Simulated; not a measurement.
Harmonic frequencies (cm⁻¹) at PBE0-D4/def2-TZVP from the program: 290, 301, 445, 470, 519, 613, 692, 869, 938, 1137, 1350, 1576, 1699, 3639, 3736.

Each molecule was computed in one conformer, which needn't be the lowest.

(1) Which molecule is it?
A. `NB1N=C=N1`
B. `[OH][SnH]([F])[CH2]Cl`
C. `CC(O)O`
D. `OC1C=C1`

Answers

(1) A.

Wall times of runs on species here: PBE0-D4/def2-TZVP vibrational analysis (4 runs), 72 s to 2.9 min each. They ran on 2 to 4 threads of various Arm Neoverse and Intel Xeon processors (where recorded). Some shared hosts; development build.
